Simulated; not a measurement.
A set of 12 reactions (substitution), with CCSD(T)/CBS values in kJ/mol:

| reaction | ΔE |
| --- | --- |
| `C=CC(C)C` + `OCCO` → `C=COCCO` + `CCC` | 18.8 |
| `CCCOCF` + `[NH2][Sc]([OH])[OH]` → `C[O][Sc]([NH2])[OH]` + `CCOCF` | 51.4 |
| `C[C@@H](F)[C@@H](C)F` + `N[Si](O)(O)O` → `CO[Si](N)(O)O` + `CC(F)CF` | 76.8 |
| `CCCOCF` + HCl → `FCOCCCl` + CH₄ | 16.3 |
| `C=CC(C)C` + H₂S → `C=CC(C)S` + CH₄ | 0.0 |
| `CCCOCF` + NH₃ → `NCOCF` + `CC` | 18.2 |
| `CCCOCF` + `[O]=[W]([OH])([F])=[S]` → `C[O][W](=[O])([F])=[S]` + `CCOCF` | 40.0 |
| `C=CC(C)C` + `[OH][GeH2][OH]` → `C[O][GeH2][OH]` + `C=CCC` | 64.7 |
| `C[O][Ga]([OH])[F]` + `[CH3][Zn][TeH]` → `[CH3][Zn][Te]C` + `[OH][Ga]([OH])[F]` | -59.6 |
| `CCCOCF` + `OBCl` → `CCOBCl` + `COCF` | 54.1 |
| `O=C(O)c1ccccc1` + `CC=N` → `C/C=N/C(=O)O` + `c1ccccc1` | 10.7 |
| `CCCOCF` + CH₃OH → `CCCOC` + `OCF` | -2.5 |

Gas-phase electronic energies from the program, PBE0-D4/def2-TZVP geometries. CBS: MP2 limit from def2 TZ/QZ plus the TZ coupled-cluster correction, frozen cores. This one scheme is used for every species. DFT in def2-TZVPP. B3LYP here is the variant with VWN-RPA as its local correlation; programs differ in this. def2 core potentials past Kr. For Ga, Ge, Sc, Te, W outer-core shells are correlated without core-valence functions, which leaves a few kJ/mol of doubt a bond. Scalar relativity is left out up to krypton. One conformer a species, not always the lowest.

**Question.** Give the mean, mean absolute and largest difference (level minus CCSD(T)/CBS, kJ/mol) for: PBE-D4, r2SCAN-D4, PBE0-D4, ωB97M-V, B2PLYP, PBE, B3LYP, HF/def2-TZVPP, MP2/def2-TZVPP, SCS-MP2/def2-TZVPP, CCSD/def2-TZVPP, MP2/def2-QZVPP, HF/CBS(def2), MP2/CBS(def2). (Estimate.)

**Answer.** Computed: 
| level | mean | mean absolute | largest |
| --- | --- | --- | --- |
| PBE-D4 | -5.1 | 6.0 | -11.6 |
| r2SCAN-D4 | -3.9 | 5.2 | -12.6 |
| PBE0-D4 | -3.0 | 4.1 | -8.3 |
| ωB97M-V | -1.7 | 3.0 | 8.0 |
| B2PLYP | -4.5 | 5.6 | -9.3 |
| PBE | -5.8 | 6.9 | -13.6 |
| B3LYP | -7.1 | 9.1 | -14.4 |
| HF/def2-TZVPP | -6.0 | 11.2 | 22.2 |
| MP2/def2-TZVPP | 0.7 | 2.2 | 5.2 |
| SCS-MP2/def2-TZVPP | -1.3 | 2.0 | -4.7 |
| CCSD/def2-TZVPP | -0.2 | 3.3 | 9.2 |
| MP2/def2-QZVPP | 0.9 | 2.9 | -7.4 |
| HF/CBS(def2) | -6.1 | 11.4 | 22.0 |
| MP2/CBS(def2) | 1.2 | 3.9 | -10.1 |

The largest T1 diagnostic in the set is 0.023, for `[O]=[W]([OH])([F])=[S]` (customary mark 0.02).

CCSD(T)/CBS is a level of theory with its own doubt, and the functionals carry their triple-zeta basis error, so these figures describe this set and don't rank the functionals.

Wall-clock times of runs on species here (2 to 15 atoms): PBE-D4/def2-TZVPP single point (39 runs), 0.2 to 16 s each on 2 to 4 threads, plus one NVIDIA H100 GPU for 4 of the runs; B97M-V/def2-TZVPP single point (34 runs), 0.55 to 28 s each on 2 to 4 threads, plus one NVIDIA H100 GPU for 2 of the runs; CCSD(T)/def2-QZVPP single point (8 runs), 0.95 s to 4.8 min each on 2 threads, plus one NVIDIA H100 GPU for one of the runs; PBE0-D4/def2-TZVP vibrational analysis (33 runs), 1.5 s to 4.2 min each on 2 to 4 threads, plus one NVIDIA H100 GPU for 2 of the runs. They ran on various AMD EPYC, Arm Neoverse and Intel Xeon processors (where recorded). Some hosts and some GPUs were shared with other jobs. The program was a development build.
